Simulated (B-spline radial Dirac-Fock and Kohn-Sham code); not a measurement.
# Core and valence levels of Pa⁷³⁺

System: protactinium as Pa⁷³⁺, configuration [Ne] 3s2 3p6; nuclear rms radius 5.6995 fm (A = 231).

Input of the calculation (task.json; shells as n, l, electrons):

```json
{"items": [{
  "Z": 91,
  "q": 73,
  "cfg": [[1, 0, 2], [2, 0, 2], [2, 1, 6], [3, 0, 2], [3, 1, 6]],
  "A": 231,
  "rrms": 5.6995,
  "do": ["binding"]
}]}
```

Command: `python xray_run.py task.json out`

The computed values come from a B-spline atomic structure program: multi-electron Dirac-Fock with separately optimised hole states, Breit and Lamb-shift corrections added in first order. The model has no electron correlation. Energies are counted from the vacuum level.

All terms are in eV, carry their sign (relaxation lowers the binding energy) and add up to the binding energy; ⟨r⟩ is the mean radius of the orbital in the initial state.

```tsv
subshell	−ε (Koopmans)	relaxation	Gaunt	retardation	QED	binding energy	⟨r⟩ (bohr)
K	119708.8	-40.69	-514.88	50.07	-246.69	118956.6	0.014
L1	27377.6	-9.17	-61.93	4.58	-41.39	27269.7	0.057
L2	26636.1	-12.56	-99.53	7.98	-3.32	26528.7	0.046
L3	22946.3	-9.22	-61.70	13.95	-5.63	22883.7	0.056
M1	10757.1	-1.16	-15.30	1.55	-11.09	10731.1	0.141
M2	10455.1	-1.51	-24.76	2.36	-1.38	10429.8	0.132
M3	9478.7	-1.10	-15.86	4.23	-1.89	9464.0	0.147
```

For the deepest level, K (1s), the Breit terms make up -0.391 % of the binding energy, QED -0.207 % and orbital relaxation -0.034 %.

Spin-orbit splittings: 2p 3644.9 eV, 3p 965.7 eV.

Going to the tabulated ground configuration of the next ion removes an electron from M3 (3p3/2), computed at 9464.0 eV. NIST lists 9460 ± 90 eV as the ionisation energy of this species (theoretical), -4.04 eV from the computed value, within the stated uncertainty.
